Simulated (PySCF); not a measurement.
C2H11B3N4

The system: C2H11B3N4, a molecule; neutral, singlet. The structure, one conformer, was relaxed in the gas phase by PBE0-D3(BJ)/def2-SVP. No frequency run checks that it is a minimum.

SMILES: CN(C)B1NBNBN1

Coordinates in Å:
```
N1     -0.586   -1.344   -0.071
B2     -0.431   -2.276   -1.132
N3      0.402   -1.909   -2.232
B4      1.071   -0.649   -2.282
N5      0.896    0.245   -1.191
B6      0.063   -0.054   -0.048
N7     -0.107    0.866    1.031
C8     -1.058    0.681    2.093
C9      0.662    2.072    1.174
H10    -1.142   -1.636    0.720
H11    -0.986   -3.353   -1.099
H12     0.518   -2.558   -2.998
H13     1.764   -0.344   -3.227
H14     1.338    1.150   -1.261
H15    -1.746   -0.147    1.878
H16    -1.683    1.583    2.228
H17    -0.571    0.476    3.067
H18     1.492    2.108    0.455
H19     1.116    2.137    2.181
H20     0.049    2.984    1.035
```

Shieldings: GIAO PBE0/pcSseg-1. Shifts are against computed references at the same level: C TMS (σ 184.4 ppm), H TMS (σ 31.27 ppm). Core levels by delta-SCF with SCAN, pcX-2 on the ionised atom and pcseg-1 elsewhere, spin-free X2C; from the vacuum level, for chosen atoms.

(1) Give the shieldings and core levels atom by atom.

(2) Which of N3, N5, N7 holds its core electrons tightest, and by how much against the loosest?

(3) By CAM-B3LYP/def2-SVPD (TDDFT singlets, Tamm-Dancoff triplets, ionisation by delta-SCF), where does absorption start, and what does vertical ionisation take?

Results:

(1) 
```csv
atoms,bonded to,σ (ppm),δ (ppm),core level (eV)
N1 N5,2 B + 1 H,145.9,-,1s 404.10
B2 B4,2 N + 1 H,72.9,-,1s 195.29
N3,2 B + 1 H,129.5,-,1s 404.11
B6,3 N,79.7,-,1s 195.66
N7,1 B + 2 C,209.3,-,1s 404.41
C8 C9,1 N + 3 H,147.6,36.8,-
H10 H14,1 N,26.79,4.48,-
H11 H13,1 B,26.63,4.64,-
H12,1 N,26.27,4.99,-
H15 H16 H17,1 C,28.71,2.56,-
H18 H19 H20,1 C,28.71,2.56,-
```

Values are those of this one static structure, with the three H of a rotating XH3 group averaged; atoms that internal rotation interchanges would show their mean in an NMR spectrum.

The core-hole states of B2, B6 are spin-contaminated (⟨S²⟩ 0.81, 0.79 against 0.75 for a pure doublet), so those values and differences from them are less sure.

(2) N7 (bonded to 1 B + 2 C), by 0.31 eV over N5 (bonded to 2 B + 1 H).

(3) The lowest singlet lies at 5.78 eV (f 0.017), the strongest of the first 6 at 7.12 eV (f 0.518), the lowest triplet at 5.69 eV; vertical ionisation takes 8.27 eV.
